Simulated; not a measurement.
Reactions of AlClGeH$_{4}$, SMILES `[Cl][AlH][GeH3]`.

Computed with an electronic-structure code on PBE0-D4/def2-TZVP structures; ΔE is electronic, products minus reactants. CCSD(T)/CBS adds triple-zeta CCSD(T) − MP2 to the extrapolated MP2 energy (def2 sets, frozen cores). This one scheme is used for every species. DFT in def2-TZVPP. Elements past krypton have def2 core potentials. For Br, Ga, Ge, Hf outer-core shells are correlated without core-valence functions, which leaves a few kJ/mol of doubt a bond. Scalar relativity is left out up to krypton. Each species was taken in one conformer, which may not be the lowest. Close contacts that the SMILES don't draw, and that count in the energies: Al···Cl 2.46 Å in `Cl[CH2][AlH][Cl]`.

| reaction | r2SCAN-D4 (eV) | ωB97X-V (eV) |
| --- | --- | --- |
| `[Cl][AlH][GeH3]` + CH₄ → `[CH3][AlH][GeH3]` + HCl | 1.85 | 1.83 |
| `[Cl][AlH][GeH3]` + CH₃OH → `C[O][AlH][Cl]` + GeH₄ | -1.19 | -1.20 |
| `[Cl][AlH][GeH3]` + `O=C=N[SiH3]` → `O=C=[N][GeH3]` + `[SiH3][AlH][Cl]` | 0.72 | 0.66 |
| `[Cl][AlH][GeH3]` + `OC([SiH3])Cl` → `O[CH](Cl)[GeH3]` + `[SiH3][AlH][Cl]` | 0.34 | 0.31 |
| `[Cl][AlH][GeH3]` + `[SiH3]P` → `P[SiH2][AlH][Cl]` + GeH₄ | 0.16 | 0.18 |
| `[Cl][AlH][GeH3]` + CH₃SH → `C[S][AlH][GeH3]` + HCl | 0.52 | 0.57 |
| `[Cl][AlH][GeH3]` + `[Br][GaH][Br]` → `[AlH2][GeH3]` + `[Cl][Ga]([Br])[Br]` | 0.71 | 0.68 |
| `[Cl][AlH][GeH3]` + `C[S][Hf]([OH])([F])[Cl]` → `C[S][AlH][GeH3]` + `[OH][Hf]([F])([Cl])[Cl]` | -0.30 | -0.30 |
| `[Cl][AlH][GeH3]` + `NC1=C[SiH2]1` → `[GeH3][NH]C1=C[SiH2]1` + `[AlH2][Cl]` | 0.30 | 0.20 |
| `[Cl][AlH][GeH3]` + `CC(Cl)CCl` → `Cl[CH2][AlH][Cl]` + `C[CH](Cl)[GeH3]` | 0.20 | 0.24 |

Q: Give the CCSD(T)/CBS values in the same order. (Estimate.)

A: Computed: 1.82, -1.16, 0.71, 0.32, 0.19, 0.52, 0.70, -0.28, 0.20, 0.21 eV.

Largest T1 diagnostic: 0.016, for `O=C=N[SiH3]`.

Wall times of runs on species here (2 to 12 atoms): PBE0-D4/def2-TZVPP single point (27 runs), 0.2 to 6 s each on 2 to 4 threads, plus one NVIDIA H100 GPU for one of the runs; PBE0-D4/def2-TZVP vibrational analysis (24 runs), 1.5 s to 4 min each on 2 to 4 threads, plus one NVIDIA H100 GPU for one of the runs. They ran on various AMD EPYC, Arm Neoverse and Intel Xeon processors (where recorded). Some hosts and some GPUs were shared, so the times are rough. The program was a development build.
